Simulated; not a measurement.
Reactions of C₃H₆OSi (`C#COC[SiH3]`).

Calculated with an electronic-structure code (gas phase, PBE0-D4/def2-TZVP geometries, no zero-point term in ΔE). CCSD(T)/CBS is the MP2 limit (def2-TZVPP, def2-QZVPP) plus CCSD(T) − MP2 in def2-TZVPP, frozen cores. This one scheme is used for every species, atoms too. Functionals use def2-TZVPP. Open shells (•) are unrestricted, without spin–orbit coupling. Spin–orbit coupling would lower the free atoms: a little for C, O, Si. For Ga outer-core shells are correlated without core-valence functions, so the limit isn't a true one: a few kJ/mol of doubt a bond, and 10 to 20 or more in all where bonds break to atoms. Scalar relativity is left out up to krypton. One conformer a species, not always the lowest.

```json
{"reaction": "`C#COC[SiH3]` → `[CH2][SiH3]`• + `C#C[O]`•", "ωB97X-V (kJ/mol)": "198", "MP2/CBS(def2) (kJ/mol)": "241", "CCSD(T)/CBS(def2) (kJ/mol)": "209"}
{"reaction": "`C#COC[SiH3]` → `C#COC` + `[SiH2]`", "ωB97X-V (kJ/mol)": "225", "MP2/CBS(def2) (kJ/mol)": "233", "CCSD(T)/CBS(def2) (kJ/mol)": "214"}
{"reaction": "`C#COC[SiH3]` → `C[SiH]1C=CO1`", "ωB97X-V (kJ/mol)": "-314", "MP2/CBS(def2) (kJ/mol)": "-322", "CCSD(T)/CBS(def2) (kJ/mol)": "-313"}
{"reaction": "`C#COC[SiH3]` + `C[SiH3]` → `[SiH3]CC[SiH3]` + `C#CO`", "ωB97X-V (kJ/mol)": "-37", "MP2/CBS(def2) (kJ/mol)": "-47", "CCSD(T)/CBS(def2) (kJ/mol)": "-43"}
{"reaction": "`C#COC[SiH3]` → 3 C• + 6 H• + O• + Si•", "ωB97X-V (kJ/mol)": "4147", "MP2/CBS(def2) (kJ/mol)": "4213", "CCSD(T)/CBS(def2) (kJ/mol)": "4134"}
{"reaction": "`C#COC[SiH3]` → `[SiH3]OC1=CC1`", "ωB97X-V (kJ/mol)": "-112", "MP2/CBS(def2) (kJ/mol)": "-113", "CCSD(T)/CBS(def2) (kJ/mol)": "-104"}
{"reaction": "`C#COC[SiH3]` + `COB[SiH3]` → `[SiH3]BOC[SiH3]` + `C#COC`", "ωB97X-V (kJ/mol)": "2", "MP2/CBS(def2) (kJ/mol)": "3", "CCSD(T)/CBS(def2) (kJ/mol)": "2"}
{"reaction": "`C#COC[SiH3]` + `CB1CN1` → `CB1CN1[SiH3]` + `C#COC`", "ωB97X-V (kJ/mol)": "-92", "MP2/CBS(def2) (kJ/mol)": "-99", "CCSD(T)/CBS(def2) (kJ/mol)": "-95"}
{"reaction": "`C#COC[SiH3]` + `[SiH3][GaH][SH]` → `[SiH3][S][GaH][SiH3]` + `C#COC`", "ωB97X-V (kJ/mol)": "-79", "MP2/CBS(def2) (kJ/mol)": "-89", "CCSD(T)/CBS(def2) (kJ/mol)": "-82"}
{"reaction": "`C#COC[SiH3]` → `[SiH3]C1=CCO1`", "ωB97X-V (kJ/mol)": "-95", "MP2/CBS(def2) (kJ/mol)": "-87", "CCSD(T)/CBS(def2) (kJ/mol)": "-87"}
```

Largest T1 diagnostic: 0.023, for `C#C[O]`•.

Wall-clock times of runs on species here (3 to 14 atoms): PBE0-D4/def2-TZVPP single point (17 runs), 0.25 to 7 s each on 2 to 4 threads; wB97X-V/def2-TZVPP single point (17 runs), 0.7 to 13 s each on 2 to 4 threads; MP2/def2-QZVPP single point (12 runs), 8 to 46 s each on 2 to 4 threads; CCSD(T)/def2-QZVPP single point (4 runs), 2.1 to 97 s each on 2 to 4 threads, plus one NVIDIA H100 GPU for one of the runs; PBE0-D4/def2-TZVP vibrational analysis (10 runs), 0.9 s to 2.5 min each on 2 to 4 threads; CCSD(T)/def2-TZVPP single point (17 runs), 0.35 s to 18 min each on 2 to 4 threads. They ran on various AMD EPYC, Arm Neoverse and Intel Xeon processors (where recorded). Some hosts and some GPUs were shared, and the program was a development build.
